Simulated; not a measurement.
Calculated with an electronic-structure code (gas phase, PBE0-D4/def2-TZVP geometries, no zero-point term in ΔE). CCSD(T)/CBS adds triple-zeta CCSD(T) − MP2 to the extrapolated MP2 energy (def2 sets, frozen cores). Functionals use def2-TZVPP. B3LYP here is the variant with VWN-RPA as its local correlation; programs differ in this. Each species was taken in one conformer, which may not be the lowest.

Reaction (substitution at a C–C bond): `C[CH2][AlH][CH2]C` + `NBCl` → `CNBCl` + `C[CH2][AlH][CH3]`

`C[CH2][AlH][CH2]C`:

Z-matrix (Å, degrees):
```
C
C 1 1.527
H 1 1.093 2 111.7
H 1 1.093 2 111.8 3 -119.5
H 1 1.095 2 112.2 3 120.2
Al 2 1.963 1 119.5 3 60.1
H 2 1.099 1 110.2 3 -63.4
H 2 1.100 1 110.0 3 -177.0
C 6 1.964 2 126.2 1 4.7
H 6 1.598 2 116.9 1 -175.3
C 9 1.527 6 119.5 2 4.5
H 9 1.100 6 106.0 2 -120.4
H 9 1.099 6 106.3 2 129.8
H 11 1.093 9 111.7 6 60.1
H 11 1.095 9 112.2 6 -179.7
H 11 1.093 9 111.8 6 -59.4
```

`NBCl`:

Z-matrix (Å, degrees):
```
N
B 1 1.383
H 1 1.006 2 123.2
H 1 1.005 2 122.2 3 -180.0
Cl 2 1.768 1 119.7 3 -0.0
H 2 1.191 1 121.5 3 180.0
```

`CNBCl`:

```xyz
9

C    -0.830   -0.859    0.073
N    -0.167    0.421    0.174
B     1.126    0.698   -0.224
Cl    1.772    2.334   -0.021
H    -1.130   -1.232    1.056
H    -1.721   -0.798   -0.558
H    -0.146   -1.582   -0.372
H    -0.725    1.160    0.576
H     1.823   -0.142   -0.704
```

`C[CH2][AlH][CH3]`:

Z-matrix (Å, degrees):
```
C
C 1 1.528
H 1 1.094 2 111.7
H 1 1.094 2 111.7 3 119.3
H 1 1.094 2 112.4 3 -120.4
Al 2 1.962 1 116.9 3 -59.7
H 2 1.099 1 110.3 3 63.3
H 2 1.099 1 110.3 3 177.4
C 6 1.955 2 122.5 1 -0.1
H 6 1.596 2 118.5 1 179.9
H 9 1.096 6 110.7 2 -120.6
H 9 1.096 6 110.8 2 122.2
H 9 1.093 6 113.4 2 0.7
```

```csv
level,ΔE (eV)
B3LYP-D4,0.10
CAM-B3LYP,0.07
```

(1) What does CCSD(T)/CBS give? (An estimate is asked.)

Largest T1 diagnostic among the species: 0.011.

Results:

(1) The calculation gave: +0.12 eV. The listed levels differ from it by -0.02, -0.05 eV.

In def2-TZVPP, CCSD(T) changes the Hartree–Fock value by +0.04 eV (the triples alone add +0.00 eV) and MP2 changes it by +0.06 eV. Leaving LDA and LC-ωPBE aside and taking each functional with its dispersion term where it has one, the values, not all of them listed here, spread over 0.03 eV, from BLYP-D4 to ωB97M-V.

CCSD(T)/CBS has its own doubt, a few kJ/mol and more with outer-core shells, so smaller differences from it don't rank the levels.

Wall-clock times of runs on species here (6 to 16 atoms): BLYP-D4/def2-TZVPP single point (4 runs), 1.6 to 3.3 s each on 2 to 4 threads; LC-wPBE/def2-TZVPP single point, 3.9 s on 4 threads; B3LYP-D4/def2-TZVPP single point (4 runs), 3.2 to 8 s each on 2 to 4 threads; wB97M-V/def2-TZVPP single point (4 runs), 7.5 to 17 s each on 2 to 4 threads; PBE0-D4/def2-TZVP relaxation (4 runs), 18 to 31 s each on 2 to 4 threads; PBE0-D4/def2-TZVP vibrational analysis (4 runs), 80 s to 5 min each on 2 to 4 threads. They ran on Arm Neoverse V1 or Intel Xeon at 2.8 GHz (where recorded). Some hosts were shared with other jobs. The program was a development build.
